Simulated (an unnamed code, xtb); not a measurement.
Molecule: 2,2-difluorooxete, C3H2F2O, charge 0, multiplicity 1. 
Geometry from a B3LYP-D3(BJ)/def2-TZVP (unnamed code) optimisation:
```
C
F 1 1.3374
F 1 1.3374 2 107.34
O 1 1.4528 2 110.94 3 121.36
C 4 1.4008 1 85.56 2 120.39
C 5 1.3278 4 99.42 1 0.00
H 6 1.0732 5 138.77 4 -180.00
H 5 1.0782 6 140.17 7 0.00
```

Harmonic wavenumbers from GFN2-xTB (xtb, at its own minimum), cm⁻¹: 198, 333, 430, 491, 605, 705, 710, 849, 935, 964, 1026, 1049, 1104, 1212, 1268, 1633, 3166, 3229.

### Question
Give the harmonic wavenumbers at B3LYP-D3(BJ)/def2-TZVP (unnamed code, finite differences of forces, unscaled).

### Answer
239, 354, 473, 512, 634, 699, 742, 834, 927, 985, 1079, 1097, 1181, 1283, 1322, 1636, 3255, 3308 cm⁻¹. Zero-point energy 29.4 kcal/mol.

### Question
From these and the geometry, give the ideal-gas thermochemistry at 298.15 K and 1 atm (rigid rotor, harmonic oscillator).

### Answer
Point group Cs, rotational symmetry number 1. Rotational constants 6.417, 3.694, 3.455 GHz. S(trans) 39.47, S(rot) 25.78, S(vib) 5.92, S(elec, spin only) 0.00, S 71.2 cal/(mol K). H(298) - H(0) 3.58 kcal/mol; G - E(el) 11.7 kcal/mol.
